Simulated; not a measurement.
Results of a calculation; reference values are marked as such.
Sg2+, configuration [Rn] 5f14 6d3 7s1 (the NIST ground configuration).

Code: a radial shooting solver on a logarithmic mesh with Libxc functionals. Model: Dirac Kohn-Sham, Slater X-alpha with alpha = 0.56, spin-unpolarised, spherical densities, finite nucleus; open shells fill j = l - 1/2 first; Fermi nuclear charge, rms radius 5.97 fm (estimated from 0.836 A^(1/3) + 0.57 fm).

Energy parts (Ry):
| part | energy |
|---|---|
| total | -81236.5884 |
| kinetic | 109538.2711 |
| electron-nucleus | -219140.7760 |
| Hartree | 29366.4610 |
| exchange | -1000.5445 |

Orbitals (lengths in bohr, moments of r in powers of bohr; r(90%) holds 90 % of the orbital's charge):
| orbital | occ. | eigenvalue (Ry) | <r^2> | <1/r> | r(90%) | <r^4> |
|---|---|---|---|---|---|---|
| 1s1/2 | 2 | -12111.60 | 0.0001709 | 162.3 | 0.0206 | 8.867e-08 |
| 2s1/2 | 2 | -2395.064 | 0.002453 | 42.62 | 0.0719 | 0.00001107 |
| 2p1/2 | 2 | -2326.626 | 0.001618 | 42.90 | 0.0612 | 5.959e-06 |
| 2p3/2 | 4 | -1743.290 | 0.002770 | 26.88 | 0.0776 | 0.00001516 |
| 3s1/2 | 2 | -631.0254 | 0.01607 | 15.15 | 0.175 | 0.0003959 |
| 3p1/2 | 2 | -598.3357 | 0.01415 | 15.13 | 0.167 | 0.0003241 |
| 3p3/2 | 4 | -459.2271 | 0.02014 | 10.86 | 0.197 | 0.0006360 |
| 3d3/2 | 4 | -407.8902 | 0.01484 | 10.77 | 0.175 | 0.0003879 |
| 3d5/2 | 6 | -382.5321 | 0.01639 | 10.06 | 0.183 | 0.0004636 |
| 4s1/2 | 2 | -174.3331 | 0.07274 | 6.479 | 0.363 | 0.007572 |
| 4p1/2 | 2 | -158.7353 | 0.07108 | 6.388 | 0.362 | 0.007400 |
| 4p3/2 | 4 | -120.0448 | 0.09601 | 4.927 | 0.419 | 0.01334 |
| 4d3/2 | 4 | -95.58334 | 0.09221 | 4.760 | 0.418 | 0.01296 |
| 4d5/2 | 6 | -88.99888 | 0.09954 | 4.507 | 0.434 | 0.01502 |
| 4f5/2 | 6 | -56.78352 | 0.08744 | 4.284 | 0.420 | 0.01306 |
| 4f7/2 | 8 | -54.89889 | 0.09072 | 4.189 | 0.427 | 0.01399 |
| 5s1/2 | 2 | -42.97231 | 0.2883 | 2.977 | 0.715 | 0.1159 |
| 5p1/2 | 2 | -36.25254 | 0.3028 | 2.870 | 0.737 | 0.1299 |
| 5p3/2 | 4 | -25.64402 | 0.4092 | 2.300 | 0.857 | 0.2375 |
| 5d3/2 | 4 | -15.84889 | 0.4788 | 2.086 | 0.940 | 0.3411 |
| 5d5/2 | 6 | -14.31326 | 0.5203 | 1.981 | 0.981 | 0.4036 |
| 5f5/2 | 6 | -3.21103 | 0.8864 | 1.526 | 1.34 | 1.475 |
| 5f7/2 | 8 | -2.94502 | 0.9415 | 1.481 | 1.38 | 1.688 |
| 6s1/2 | 2 | -7.57895 | 1.326 | 1.260 | 1.54 | 2.510 |
| 6p1/2 | 2 | -5.41371 | 1.589 | 1.139 | 1.71 | 3.717 |
| 6p3/2 | 4 | -3.59588 | 2.372 | 0.8941 | 2.10 | 8.424 |
| 6d3/2 | 3 | -1.34551 | 4.988 | 0.6157 | 3.15 | 42.38 |
| 6d5/2 | 0 | -1.22992 | 5.676 | 0.5738 | 3.37 | 54.86 |
| 7s1/2 | 1 | -1.44627 | 8.425 | 0.4611 | 3.94 | 103.5 |

The highest occupied level is 6d3/2 at -18.307 eV. Summed over all electrons, <r^2> = 62.62 bohr^2, which gives a Langevin (diamagnetic) susceptibility term of -49.6 x 10^-6 cm^3/mol. The electron density at the nucleus is 2.039e+07 e/bohr^3. The density falls to 0.001 e/bohr^3 at r = 4.15 bohr. For comparison, the ionisation energy in NIST's Atomic Spectra Database is 25.8 eV (semi-empirical). In exact Kohn-Sham theory the highest level is minus the ionisation energy, but local and semilocal functionals leave it too shallow, through self-interaction and a potential that decays too fast; potentials with the right tail come closer.

Beside tabulated values, note that spin-unpolarised runs miss the spin-polarisation part of the exchange energy of open shells.

Cost: the run behind this took 0.28 s (wall time) on one thread (processor not recorded).
